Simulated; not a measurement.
Series (H2AlX)2: vertical IE (eV) at several levels, gas phase, relaxed structures. Core potentials for I in the def2 sets, no spin–orbit coupling. A dash marks a value that wasn't run or was left out as unsound. The structures are stationary points that may keep the symmetry of their start. Remarks come from the PBE and PBE0 runs and from stability tests at other levels; not every state was tested. HOMO above LUMO (over both spins in singlets and doublets, within one spin in higher multiplets; at PBE or PBE0), or a gap under 0.15 eV within one spin, warns that the state may not be the lowest or that an electron is smeared out.

| species | state | geometry | PBE-D4/def2-TZVP | r2SCAN-D4/def2-TZVP | PBE0-D4/def2-TZVP | remarks |
| --- | --- | --- | --- | --- | --- | --- |
| (H2Al-mu-Cl)2 (Al2H4Cl2) | singlet to doublet | r2SCAN-D4/def2-SVP | 9.70 | 9.93 | 10.27 | – |
| (H2Al-mu-I)2 (Al2H4I2) | singlet to doublet | PBE-D4/def2-SVP | 8.99 | 9.24 | 9.52 | – |
| (H2Al-mu-H)2 (Al2H6) | singlet to doublet | PBE0-D4/def2-TZVP | 10.15 | 10.34 | 10.63 | – |
| (H2Al-mu-F)2 (Al2H4F2) | singlet to doublet | PBE0-D4/def2-SVP | 10.05 | 10.29 | 10.62 | – |
| (H2Al-mu-Br)2 (Al2H4Br2) | singlet to doublet | PBE0-D4/def2-SVP | 9.44 | 9.69 | 10.01 | – |
| (H2Al-mu-OH)2 (Al2O2H6) | singlet to doublet | r2SCAN-D4/def2-SVP | 9.15 | 9.37 | 9.71 | – |
| (H2Al-mu-SH)2 (Al2H6S2) | singlet to doublet | B3LYP-D4/def2-SVP | – | 9.90 | 10.14 | gap within one spin near zero at PBE or PBE0 (+1 doublet), HOMO above LUMO (+1 doublet) |
| (H2Al-mu-NH2)2 (Al2N2H8) | singlet to doublet | PBE0-D4/def2-SVP | – | 9.53 | 9.87 | gap within one spin near zero at PBE or PBE0 (+1 doublet), HOMO above LUMO (+1 doublet) |
| (H2Al-mu-PH2)2 (Al2P2H8) | singlet to doublet | PBE0-D4/def2-SVP | 8.78 | 8.93 | 9.15 | – |
| (H2Al-mu-Me)2 (C2H10Al2) | singlet to doublet | PBE-D4/def2-SVP | 9.52 | 9.71 | 10.04 | gap within one spin near zero at PBE or PBE0 (+1 doublet) |
| (H2Al-mu-PSiH3)2 (Al2Si4P2H16) | singlet to doublet | PBE0-D4/def2-SVP | 8.29 | – | 8.67 | – |

Over the 8 species that have every level, the mean is 9.47 at PBE-D4/def2-TZVP, 9.69 at r2SCAN-D4/def2-TZVP, 9.99 at PBE0-D4/def2-TZVP.

Cost: 104 timed runs behind this (inputs of 8 to 24 atoms) took 0.6 to 55 s of wall time each (median 4.7 s), on 4 threads of various AMD EPYC, Arm Neoverse and Intel Xeon processors. Of these: PBE-D4/def2-TZVP single point (29 runs, 8 to 24 atoms), 0.6 to 8.5 s each; PBE0-D4/def2-TZVP single point (33 runs, 8 to 24 atoms), 1 to 33 s each; PBE0-D4/def2-TZVP relaxation (8 atoms), 6.5 s; PBE0-D4/def2-SVP relaxation (5 runs, 8 to 24 atoms), 3.7 to 55 s each; B3LYP-D4/def2-SVP relaxation (10 atoms), 12 s; r2SCAN-D4/def2-SVP relaxation (2 runs, 8 to 10 atoms), 13 to 28 s each. This isn't a like-for-like benchmark. The hosts were shared, so the times are rough. The program was a development build.
